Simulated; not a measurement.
Program: an electronic-structure code.

Input:

```yaml
crystal:
  lattice:
    - [7.67918, 0.0, 0.0]
    - [0.0, 7.67918, 0.0]
    - [0.0, 0.0, 18.254362]
  atoms:
    - { symbol: H, position: [0.409392, 0.0, 0.0547814] }
    - { symbol: H, position: [0.090608, 0.0, 0.0547814] }
    - { symbol: H, position: [0.909392, 0.0, 0.0547814] }
    - { symbol: H, position: [0.590608, 0.0, 0.0547814] }
    - { symbol: H, position: [0.409392, 0.5, 0.0547814] }
    - { symbol: H, position: [0.090608, 0.5, 0.0547814] }
    - { symbol: H, position: [0.909392, 0.5, 0.0547814] }
    - { symbol: H, position: [0.590608, 0.5, 0.0547814] }
    - { symbol: Si, position: [0.25, 0.0, 0.1021948] }
    - { symbol: Si, position: [0.75, 0.0, 0.1021948] }
    - { symbol: Si, position: [0.25, 0.5, 0.1021948] }
    - { symbol: Si, position: [0.75, 0.5, 0.1021948] }
    - { symbol: Si, position: [0.25858739, 0.25095769, 0.17563986] }
    - { symbol: Si, position: [0.75694001, 0.24954425, 0.1734498] }
    - { symbol: Si, position: [0.23929605, 0.74970205, 0.17739548] }
    - { symbol: Si, position: [0.74621818, 0.74959211, 0.1789535] }
    - { symbol: Si, position: [0.00556987, 0.24174043, 0.24658765] }
    - { symbol: Si, position: [0.51382116, 0.2596973, 0.24953921] }
    - { symbol: Si, position: [-0.00621241, 0.73788071, 0.25790607] }
    - { symbol: Si, position: [0.48943085, 0.7620416, 0.25110853] }
    - { symbol: Si, position: [0.00365054, -0.00189042, 0.32608949] }
    - { symbol: Si, position: [0.50286382, 0.01348306, 0.32664385] }
    - { symbol: Si, position: [-0.00624065, 0.47419855, 0.32894413] }
    - { symbol: Si, position: [0.47677864, 0.51076529, 0.32382309] }
    - { symbol: Si, position: [0.25170494, 0.09215897, 0.39031111], spin: -0.21 }
    - { symbol: Si, position: [0.75627254, 0.05746485, 0.39539728], spin: 0.2 }
    - { symbol: Si, position: [0.24648694, 0.40401392, 0.39360782] }
    - { symbol: Si, position: [0.82173087, 0.35157403, 0.42548491] }
    - { symbol: H, position: [0.24573065, 0.47633103, 0.46982719] }
    - { symbol: H, position: [0.92805963, 0.34569937, 0.49457704] }
    - { symbol: O, position: [0.64885121, 0.47881427, 0.44856047] }
    - { symbol: O, position: [0.62642137, 0.59545081, 0.38304401] }
magnetization:
  spin_polarized: true
basis:
  ecutwfc: 420.0
kpoints:
  mp_grid: { grid: [2, 2, 1] }
hamiltonian:
  xc: pbe
  pseudopotentials: { kind: paw, paw: { folder: soft_1 } }
scf:
  occupations: { method: fermi_dirac, width: 0.02 }
  lower_state_search: "off"
  max_iter: 58
neb:
  images: 2
  f_tol: 0.05
  max_iterations: 8
  order_check: false
  climbing: false
  constraints: [{ sites: [0, 1, 2, 3, 4, 5, 6, 7, 8, 9, 10, 11] }]
  final_atoms:
    - { symbol: H, position: [0.40939201, 0.0, 0.05478143] }
    - { symbol: H, position: [0.09060797, 0.0, 0.05478143] }
    - { symbol: H, position: [0.90939198, 0.0, 0.05478143] }
    - { symbol: H, position: [0.59060795, 0.0, 0.05478143] }
    - { symbol: H, position: [0.40939201, 0.49999998, 0.05478143] }
    - { symbol: H, position: [0.09060797, 0.49999998, 0.05478143] }
    - { symbol: H, position: [0.90939198, 0.49999998, 0.05478143] }
    - { symbol: H, position: [0.59060795, 0.49999998, 0.05478143] }
    - { symbol: Si, position: [0.24999999, 0.0, 0.10219475] }
    - { symbol: Si, position: [0.74999997, 0.0, 0.10219475] }
    - { symbol: Si, position: [0.24999999, 0.49999998, 0.10219475] }
    - { symbol: Si, position: [0.74999997, 0.49999998, 0.10219475] }
    - { symbol: Si, position: [0.25697962, 0.24953856, 0.17345019] }
    - { symbol: Si, position: [0.75863407, 0.25095427, 0.17564113] }
    - { symbol: Si, position: [0.24622576, 0.74959029, 0.1789532] }
    - { symbol: Si, position: [0.73928784, 0.74969631, 0.17738853] }
    - { symbol: Si, position: [0.01387011, 0.25967683, 0.24954908] }
    - { symbol: Si, position: [0.50561578, 0.24170188, 0.2465816] }
    - { symbol: Si, position: [-0.01059119, 0.76199007, 0.25109524] }
    - { symbol: Si, position: [0.49378978, 0.73780871, 0.25790431] }
    - { symbol: Si, position: [0.00276139, 0.01342888, 0.32663041] }
    - { symbol: Si, position: [0.50358464, -0.00194595, 0.32607676] }
    - { symbol: Si, position: [-0.02319538, 0.51072656, 0.32382656] }
    - { symbol: Si, position: [0.4937754, 0.47414016, 0.32894976] }
    - { symbol: Si, position: [0.25619095, 0.05742854, 0.39535754] }
    - { symbol: Si, position: [0.75161148, 0.09214734, 0.39030874] }
    - { symbol: Si, position: [0.32174351, 0.35146276, 0.4254847] }
    - { symbol: Si, position: [0.746509, 0.40402875, 0.39361533] }
    - { symbol: H, position: [0.42823033, 0.34560938, 0.49454539] }
    - { symbol: H, position: [0.74571125, 0.47636897, 0.46982578] }
    - { symbol: O, position: [1.14897309, 0.47883532, 0.44857133] }
    - { symbol: O, position: [1.12652229, 0.59534885, 0.38302978] }
  n_images: 5
```

Command:

```bash
$ dft run input.yaml --threads 4 --pin off --max-ram 10240MiB --backend cpu --events-out ev --progress --plain --runs-dir out
```

Problem. What does the program answer?

Solution. The input was rejected before any iteration.

```
Error: YAML parse error: error: line 92 column 3: unknown field `n_images`, expected one of images, spring, climbing, order_check, relax_end_points, f_tol, exx_force_gate, max_iterations, max_displacement, density_extrapolation, optimiser, initial_path, freeze_fraction, magnetization_jump, magnetization_bend, levels_near_fermi, parallel_images, constraints, final_atoms
  --> <input>:92:3
   |
90 |     - { symbol: O, position: [1.14897309, 0.47883532, 0.44857133] }
91 |     - { symbol: O, position: [1.12652229, 0.59534885, 0.38302978] }
92 |   n_images: 5
   |   ^ unknown field `n_images`, expected one of images, spring, climbing, order_check, relax_end_points, f_tol, exx_force_gate, max_iterations, max_displacement, density_extrapolation, optimiser, initial_path, freeze_fraction, magnetization_jump, magnetization_bend, levels_near_fermi, parallel_images, constraints, final_atoms
93 | checkpoint: { write: ck, compress: false, write_wavefunctions: fals…
```

Timing: the PBE path search behind this (32 atoms in its input) lasted 0.03 s of wall time on 4 threads of AMD EPYC 9B14 (Zen 4). The host was shared, and the program was a development build.
